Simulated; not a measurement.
All-electron atom: Bh I in [Rn] 5f14 6d5 7s2.

Calculated with a radial shooting solver on a logarithmic mesh with Libxc functionals: scalar-relativistic Kohn-Sham, r2SCAN, spin-polarised, spherical densities, finite nucleus; open shells are filled with parallel spins first (spin-orbit coupling, left out, can overturn this in heavy ions); meta-GGA in the generalised Kohn-Sham scheme; Fermi nuclear charge, rms radius 5.97 fm (estimated from 0.836 A^(1/3) + 0.57 fm).

Energy parts (eV):
part                       energy
total                 -1128869.01
kinetic                1439907.14
electron-nucleus      -2960121.85
Hartree                 408357.11
exchange-correlation    -17011.41

Orbitals (lengths in bohr, moments of r in powers of bohr; <r^-3> diverges for s and p1/2):
| orbital | occ. | eigenvalue (eV) | <r^-3> | <r^4> |
|---|---|---|---|---|
| 1s down | 1 | -170036.5 | - | 8.311e-08 |
| 1s up | 1 | -170036.5 | - | 8.311e-08 |
| 2s up | 1 | -33893.62 | - | 0.00001044 |
| 2s down | 1 | -33893.45 | - | 0.00001044 |
| 2p up | 3 | -26264.70 | 93310 | 0.00001161 |
| 2p down | 3 | -26264.55 | 93310 | 0.00001161 |
| 3s up | 1 | -8978.607 | - | 0.0003685 |
| 3s down | 1 | -8978.595 | - | 0.0003685 |
| 3p up | 3 | -6923.060 | 24110 | 0.0005120 |
| 3p down | 3 | -6923.044 | 24110 | 0.0005120 |
| 3d up | 5 | -5546.358 | 2256 | 0.0004085 |
| 3d down | 5 | -5546.271 | 2256 | 0.0004085 |
| 4s up | 1 | -2500.578 | - | 0.006953 |
| 4s down | 1 | -2500.479 | - | 0.006953 |
| 4p up | 3 | -1832.584 | 6860 | 0.01072 |
| 4p down | 3 | -1832.518 | 6859 | 0.01072 |
| 4d up | 5 | -1305.598 | 601.7 | 0.01310 |
| 4d down | 5 | -1305.502 | 601.7 | 0.01310 |
| 4f up | 7 | -798.3805 | 140.3 | 0.01243 |
| 4f down | 7 | -798.2792 | 140.3 | 0.01242 |
| 5s up | 1 | -613.8314 | - | 0.1069 |
| 5s down | 1 | -613.5068 | - | 0.1070 |
| 5p up | 3 | -396.5137 | 1854 | 0.1880 |
| 5p down | 3 | -396.2613 | 1852 | 0.1882 |
| 5d up | 5 | -209.0111 | 141.4 | 0.3390 |
| 5d down | 5 | -208.8158 | 141.2 | 0.3379 |
| 6s up | 1 | -99.1787 | - | 2.264 |
| 6s down | 1 | -98.0809 | - | 2.151 |
| 6p up | 3 | -45.6502 | 311.5 | 6.206 |
| 6p down | 3 | -42.9582 | 330.0 | 5.745 |
| 5f up | 7 | -36.6263 | 21.45 | 1.251 |
| 5f down | 7 | -36.0857 | 21.71 | 1.163 |
| 7s up | 1 | -8.4808 | - | 119.2 |
| 7s down | 1 | -5.8154 | - | 199.3 |
| 6d up | 5 | -5.7043 | 10.77 | 55.71 |
| 6d down | 0 | -2.1052 | 9.955 | 103.5 |

The highest occupied level is 6d up at -5.704 eV. Spin moment in Bohr magnetons: 5. The electron density at the nucleus is 2.566e+07 e/bohr^3 (large components only). Summed over all electrons, <r^2> = 83.52 bohr^2, which gives a Langevin (diamagnetic) susceptibility term of -66.1 x 10^-6 cm^3/mol. The density falls to 0.001 e/bohr^3 at r = 4.69 bohr.

Time and hardware: the run behind this needed 0.45 s on one thread (processor not recorded).
